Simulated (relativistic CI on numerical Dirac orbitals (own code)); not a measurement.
# Sensitivity of the levels of Rf XLV to α and to the nuclear radius

Computed by Dirac-Coulomb-Breit CI, KLI orbitals optimised for each configuration, derivatives by finite differences, unscaled Slater integrals, QED left out (own radial code, finite nucleus).

Configuration list (outside the closed core [Kr]): 4d¹⁰4f¹⁴, 4d¹⁰4f¹³5s, 4d¹⁰4f¹²5s², 4d¹⁰4f¹³5p, 4d¹⁰4f¹²5s5p, 4d¹⁰4f¹³5d, 4d⁹4f¹⁴5s, 4d¹⁰4f¹²5p². Levels of other configurations are missing.

With x = (α/α₀)² − 1 an excitation energy changes as ω = ω₀ + qx; K = 2q/ω₀ is the relative enhancement. Terms are leading LS components, so labels can repeat. The field-shift factor is F = δν/δ⟨r²⟩ for the transition from the lowest level.

Lowest level 4d¹⁰4f¹⁴ ¹S0.

```
          Level  ω₀ (cm⁻¹)    q (cm⁻¹)  F (GHz/fm²)
4d¹⁰4f¹³5s ³F°4    2499724  -3.147e+06        14900
4d¹⁰4f¹³5s ¹F°3    2509066  -3.141e+06        14900
4d¹⁰4f¹³5s ³F°2    2697386  -2.965e+06        14900
4d¹⁰4f¹³5s ³F°3    2704276  -2.962e+06        14900
 4d¹⁰4f¹³5p ³D3    3280105  -2.926e+06         2750
 4d¹⁰4f¹³5p ³G4    3287135  -2.923e+06         2740
 4d¹⁰4f¹³5p ³G3    3479103  -2.745e+06         2790
 4d¹⁰4f¹³5p ³F2    3491643  -2.736e+06         2780
 4d¹⁰4f¹³5p ³G5    4666454     -732900          349
 4d¹⁰4f¹³5p ¹D2    4667626     -735800          386
 4d¹⁰4f¹³5p ¹F3    4682369     -735400          370
 4d¹⁰4f¹³5p ³F4    4698515     -730700          350
 4d¹⁰4f¹³5p ³D1    4846741     -553800          418
```

At this charge energies of transitions that change n are usually good to better than 1 %, and those within a shell (Δn = 0) to a few per cent.

(1) Which transition from the lowest level has the largest |K|?

Results:

(1) 4d¹⁰4f¹³5s ³F°4 at 2499724 cm⁻¹, K = -2.52.
